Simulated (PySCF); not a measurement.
Choosing a molecule for a target property.

All species are isolated and taken at one optimised geometry, non-relativistic unless stated. Electronic properties by PySCF.

The conformers computed, where there is a choice (atom-mapped SMILES and torsion angles):
- `[CH:1]#[C:2][CH2:3][CH2:4][F:5]`: C2–C3–C4–F5 -179°
- `[CH3:1][C:2](=[S:3])[C@H:4]1[CH:5]=[C:6]([CH3:7])[CH2:8]1`: C1–C2–C4–C5 -28°
- `[F:1][C:2]([F:3])([F:4])[S:5][C:6]([SiH3:7])([SiH3:8])[SiH3:9]`: F1–C2–S5–C6 178°, C2–S5–C6–Si7 170°
- `[OH:1][B:2]([OH:3])[C:4]1=[CH:5][CH:6]=[CH:7][SiH2:8]1`: O1–B2–C4–C5 13°, H–O1–B2–O3 -177°, H–O3–B2–O1 0°

Question: Wanted: HOMO–LUMO gap between 7 eV and 8.8 eV (CAM-B3LYP/def2-SVPD) and static isotropic polarisability below 80 au (CAM-B3LYP/def2-SVPD), at PBE0-D3(BJ)/def2-SVP geometries. Which candidate meets both?
A. `[CH]([Be][CH3])=C`
B. `C#CCCF`
C. `N#Cc1[nH]c[nH+]c1F`
D. `[H][As]([H])OC`
E. `CC(=S)[C@@H]1CC(C)=C1`
F. `FC(F)(F)SC([SiH3])([SiH3])[SiH3]`
G. `OB(O)C1=CC=C[SiH2]1`

Answer: C. Computed values:
```csv
species,HOMO–LUMO gap,static isotropic polarisability
CC(=S)[C@@H]1CC(C)=C1,6.77 eV,105.0 au
OB(O)C1=CC=C[SiH2]1,7.37 eV,92.0 au
N#Cc1[nH]c[nH+]c1F,8.61 eV,59.7 au
[H][As]([H])OC,8.95 eV,50.4 au
FC(F)(F)SC([SiH3])([SiH3])[SiH3],9.17 eV,127.1 au
[CH]([Be][CH3])=C,9.35 eV,53.1 au
C#CCCF,10.70 eV,48.2 au
```

Question: Wanted: vertical ionisation energy below 9 eV (ΔSCF CAM-B3LYP/def2-SVPD) and HOMO energy above -9.3 eV (CAM-B3LYP/def2-SVPD), at PBE0-D3(BJ)/def2-SVP geometries. Which candidate meets both?
A. `C1(B(O)O)[SiH2]C=CC=1`
B. `F[C@H]1[C@H]2C[C@@H]12`
C. `FC(F)(F)SC([SiH3])([SiH3])[SiH3]`
D. `C#CCCF`

Answer: A. Computed values:
```
                         species  vertical ionisation energy  HOMO energy
           C1(B(O)O)[SiH2]C=CC=1                     8.87 eV     -8.22 eV
FC(F)(F)SC([SiH3])([SiH3])[SiH3]                     9.37 eV     -8.76 eV
          F[C@H]1[C@H]2C[C@@H]12                    10.24 eV     -9.27 eV
                          C#CCCF                    10.56 eV     -9.42 eV
```

Question: Wanted: smallest rotational constant above 2.5 GHz (PBE0-D3(BJ)/def2-SVP) and lowest triplet excitation (Tamm–Dancoff) above 5 eV (TDA CAM-B3LYP/def2-SVPD), at PBE0-D3(BJ)/def2-SVP geometries. Which candidate meets both?
A. `FC(F)(F)SC([SiH3])([SiH3])[SiH3]`
B. `OB(O)C1=CC=C[SiH2]1`
C. `C#CCCF`
D. `F[C@H]1[C@H]2C[C@@H]12`
E. `C=[CH][Be][CH3]`

Answer: D. Computed values:
```
                         species  smallest rotational constant  lowest triplet excitation (Tamm–Dancoff)
FC(F)(F)SC([SiH3])([SiH3])[SiH3]                     0.585 GHz                                   4.90 eV
             OB(O)C1=CC=C[SiH2]1                     0.887 GHz                                   2.58 eV
                          C#CCCF                     2.134 GHz                                   5.35 eV
                 C=[CH][Be][CH3]                     2.934 GHz                                   3.98 eV
          F[C@H]1[C@H]2C[C@@H]12                     4.453 GHz                                   6.96 eV
```

Question: Wanted: lowest singlet excitation between 3 eV and 5 eV (TDDFT CAM-B3LYP/def2-SVPD) and electronic spatial extent ⟨r²⟩ about the centre of nuclear charge above 700 bohr² (CAM-B3LYP/def2-SVPD), at PBE0-D3(BJ)/def2-SVP geometries. Which candidate meets both?
A. `CC([C@H]1C=C(C1)C)=S`
B. `F[C@H]1[C@H]2C[C@@H]12`
C. `C(CCF)#C`
D. `FC(F)(F)SC([SiH3])([SiH3])[SiH3]`
E. `OB(O)C1=CC=C[SiH2]1`
F. `N#Cc1[nH]c[nH+]c1F`

Answer: E. Computed values:
```csv
species,lowest singlet excitation,electronic spatial extent ⟨r²⟩ about the centre of nuclear charge
CC([C@H]1C=C(C1)C)=S,2.55 eV,1436 bohr²
OB(O)C1=CC=C[SiH2]1,4.35 eV,1253 bohr²
FC(F)(F)SC([SiH3])([SiH3])[SiH3],5.39 eV,2222 bohr²
N#Cc1[nH]c[nH+]c1F,5.79 eV,829 bohr²
C(CCF)#C,6.51 eV,529 bohr²
F[C@H]1[C@H]2C[C@@H]12,7.58 eV,335 bohr²
```

Wall-clock times: PBE0-D3(BJ)/def2-SVP geometry optimisation (5 runs, 10 to 18 atoms), 7.8 s to 6.6 min each; TDDFT CAM-B3LYP/def2-SVPD (8 runs, 8 to 18 atoms), 9 s to 5.9 min each. They ran on one thread of Arm Neoverse N1 or Intel Xeon Platinum 8488C (where recorded). Each time covers all that its run computed. Some hosts were shared, so the times are rough.
